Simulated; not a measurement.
Results of a calculation; reference values are marked as such.
Species: Cs2+. Configuration: [Kr] 4d10 5s2 5p5.

Code: a radial shooting solver on a logarithmic mesh with Libxc functionals. Model: Dirac Kohn-Sham, OLYP, spin-unpolarised, spherical densities, point nucleus; open shells fill j = l - 1/2 first.

Energy parts (Ry):
| part | energy |
|---|---|
| total | -15584.4716 |
| kinetic | 16597.2523 |
| electron-nucleus | -37830.7468 |
| Hartree | 6039.5490 |
| exchange-correlation | -390.5261 |

Orbitals (lengths in bohr, moments of r in powers of bohr):
orbital  occ.  eigenvalue (Ry)      <r>      <r^4>  small-component weight
1s1/2       2        -2630.237  0.02611  2.247e-06                4.12e-02
2s1/2       2        -413.8248   0.1117  0.0003767                8.87e-03
2p1/2       2        -389.4167  0.09403  0.0002391                8.90e-03
2p3/2       4        -363.5313  0.09991  0.0002912                8.41e-03
3s1/2       2        -87.08895   0.2986    0.01582                2.67e-03
3p1/2       2        -76.89871   0.2885    0.01492                2.61e-03
3p3/2       4        -71.93125   0.3003    0.01735                2.47e-03
3d3/2       4        -54.05215   0.2711    0.01373                2.36e-03
3d5/2       6        -52.99548   0.2748    0.01440                2.32e-03
4s1/2       2        -17.45778   0.6941     0.4326                7.90e-04
4p1/2       2        -13.79670   0.7197     0.5239                7.27e-04
4p3/2       4        -12.78157   0.7470     0.6081                6.85e-04
4d3/2       4         -6.82700   0.8276      1.057                5.44e-04
4d5/2       6         -6.65774   0.8378      1.110                5.33e-04
4f5/2       0         -0.55642    2.195      144.6                1.40e-04
4f7/2       0         -0.54958    2.241      154.8                1.35e-04
5s1/2       2         -3.12738    1.703      15.60                1.61e-04
5p1/2       2         -2.20146    1.929      27.10                1.25e-04
5p3/2       3         -2.06746    2.008      31.86                1.17e-04
6s1/2       0         -0.90693    4.120      488.2                3.12e-05

The highest occupied level is 5p3/2 at -28.129 eV. Summed over all electrons, <r^2> = 43.31 bohr^2, which gives a Langevin (diamagnetic) susceptibility term of -34.3 x 10^-6 cm^3/mol.

Timing: the run behind this took 0.14 s of wall time on one thread of Arm Neoverse V2. The host was shared, so the time is rough.
